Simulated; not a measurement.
`NB[SiH2]O` + `BN[SiH3]` → `BB[SiH2]O` + `NN[SiH3]`  (redistribution)

Isolated molecules relaxed with PBE0-D4/def2-TZVP; ΔE leaves out vibrations. CCSD(T)/CBS is the MP2 limit (def2-TZVPP, def2-QZVPP) plus CCSD(T) − MP2 in def2-TZVPP, frozen cores. Functionals use def2-TZVPP. Each species was taken in one conformer, which may not be the lowest. Close contacts that the SMILES don't draw, and that count in the energies: H···B 1.34 Å in `BB[SiH2]O`.

| species | ωB97X-V energy (Eh) |
| --- | --- |
| `NB[SiH2]O` | -447.98144 |
| `BN[SiH3]` | -372.71789 |
| `BB[SiH2]O` | -417.97903 |
| `NN[SiH3]` | -402.55368 |

Work out ΔE.

ΔE = (-417.97903) + (-402.55368) − (-447.98144) − (-372.71789) = 0.16662 Eh = +437.5 kJ/mol. CCSD(T)/CBS gives +438.8 kJ/mol.

Largest T1 diagnostic among the species: 0.013.

At CCSD(T), def2-SVP lies +35.8 kJ/mol from the extrapolated value and def2-TZVPP +7.4 kJ/mol. In def2-TZVPP, CCSD(T) changes the Hartree–Fock value by −69.5 kJ/mol (the triples alone add −10.3 kJ/mol) and MP2 changes it by −69.9 kJ/mol.

Wall-clock times of runs on species here (9 to 10 atoms): CCSD(T)/def2-SVP single point (4 runs), 0.65 to 3 s each; PBE0-D4/def2-TZVP vibrational analysis (4 runs), 32 s to 1.9 min each. They ran on 2 to 4 threads of AMD EPYC 9R14 or Arm Neoverse V2 (where recorded). Some hosts were shared, and the program was a development build.
